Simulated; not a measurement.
Two isomers of C2H7AlOSi: A = `[CH2]1O[SiH2][CH2][AlH]1`, B = `C=[C]([AlH2])[SiH2]O`.

Computed with an electronic-structure code on PBE0-D4/def2-TZVP structures; ΔE is electronic, products minus reactants. CCSD(T)/CBS adds triple-zeta CCSD(T) − MP2 to the extrapolated MP2 energy (def2 sets, frozen cores). Functionals use def2-TZVPP. B3LYP here is the variant with VWN-RPA as its local correlation; programs differ in this. One conformer a species, not always the lowest.

(1) Which is lower in electronic energy at CCSD(T)/CBS, and by how much? (Estimate.)

(2) Give E(B) − E(A) in kJ/mol with ωB97M-V, B3LYP, CCSD/def2-TZVPP, B2PLYP, MP2/def2-TZVPP, B3LYP-D4, PBE-D4. (Estimate.)

Largest T1 diagnostic: 0.012.

## Answers

(1) The program gave: A, by 34.6 kJ/mol.

(2) Computed: ωB97M-V 45.6, B3LYP 31.5, CCSD/def2-TZVPP 32.7, B2PLYP 33.0, MP2/def2-TZVPP 37.7, B3LYP-D4 33.2, PBE-D4 52.5. None reverses the order clearly.

From PBE to PBE0 (25 % exact exchange), in def2-TZVPP and without D4, E(B) − E(A) moves by +3.5 kJ/mol. In def2-TZVPP, CCSD(T) changes the Hartree–Fock value by +24.8 kJ/mol (the triples alone add +0.6 kJ/mol) and MP2 changes it by +29.1 kJ/mol.

Wall-clock times of runs on species here (12 atoms): PBE-D4/def2-TZVPP single point (2 runs), 1.1 to 3 s each; PBE0-D4/def2-TZVP vibrational analysis, 2.9 min. They ran on 4 threads of AMD EPYC 9R45 (where recorded). Some hosts were shared, and the program was a development build.
